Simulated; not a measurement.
`C[SiH](F)N[SiH2]F` + H–F → `C[SiH](F)F` + `N[SiH2]F` at 600 K and 1 bar (ligand exchange at the Si–N bond).

Computed with an electronic-structure code on PBE0-D4/def2-TZVP structures; ΔE is electronic, products minus reactants. CCSD(T)/CBS is the MP2 limit (def2-TZVPP, def2-QZVPP) plus CCSD(T) − MP2 in def2-TZVPP, frozen cores. This one scheme is used for every species. Each species was taken in one conformer, which may not be the lowest.

| species | CCSD(T)/CBS energy (Eh) | H − E (kJ/mol) | S (J/(mol·K)) |
| --- | --- | --- | --- |
| `C[SiH](F)N[SiH2]F` | -874.92850 | 304.5 | 515.2 |
| H–F | -100.39570 | 42.3 | 194.0 |
| `C[SiH](F)F` | -529.27654 | 182.8 | 377.1 |
| `N[SiH2]F` | -446.07709 | 162.9 | 343.3 |

H − E and S are ideal-gas, rigid-rotor, harmonic terms from PBE0-D4/def2-TZVP, for one conformer and one mirror image of each species. 1 Eh = 2625.50 kJ/mol, R = 8.31446 J/(mol·K).

Task: By hand: ΔE, ΔH, ΔS and ΔG.

Result: ΔE = (-529.27654) + (-446.07709) − (-874.92850) − (-100.39570) = -0.02943 Eh = -77.3 kJ/mol. Δ(H − E) = 182.8 + 162.9 − 304.5 − 42.3 = -1.1, so ΔH = -78.4 kJ/mol. ΔS = 377.1 + 343.3 − 515.2 − 194.0 = 11.2 J/(mol·K). ΔG = -78.4 − 600 × (11.2)/1000 = -85.1 kJ/mol.

Task: By hand: the equilibrium constant, and the temperature at which ΔG would vanish if ΔH and ΔS stayed fixed.

Result: log₁₀ K = −ΔG/(RT ln 10) = 7.4. ΔH and −TΔS have one sign here, so there is no such temperature.

The number of gas molecules stays the same, so ΔS is small and ΔH decides. A doubt of 5 kJ/mol in ΔE shifts log₁₀ K by 0.4 here. Other conformers and mirror images would add mixing entropy, several J/(mol·K) or more a flexible species. Modes under 60 cm⁻¹, often nearly free rotors, make the harmonic entropy too high. These are equilibria of isolated gas molecules and say nothing of rates. Largest T1 diagnostic: 0.011 (customary marks: 0.02 for closed shells, 0.045 for open ones).

ΔS is within the doubt of such terms, so its sign, and with it that verdict, could turn.

Wall-clock times of runs on species here (2 to 13 atoms): CCSD(T)/def2-QZVPP single point, 0.75 s on 2 threads; MP2/def2-QZVPP single point (3 runs), 7.5 to 13 s each on 2 threads, plus one NVIDIA H100 GPU for one of the runs; CCSD(T)/def2-TZVPP single point (4 runs), 0.25 to 21 s each on 2 threads, plus one NVIDIA H100 GPU for 2 of the runs; PBE0-D4/def2-TZVP vibrational analysis (4 runs), 1.2 s to 2.1 min each on 2 threads, plus one NVIDIA H100 GPU for one of the runs. The processor was AMD EPYC 7R13 (where recorded). Some hosts and some GPUs were shared with other jobs. The program was a development build.
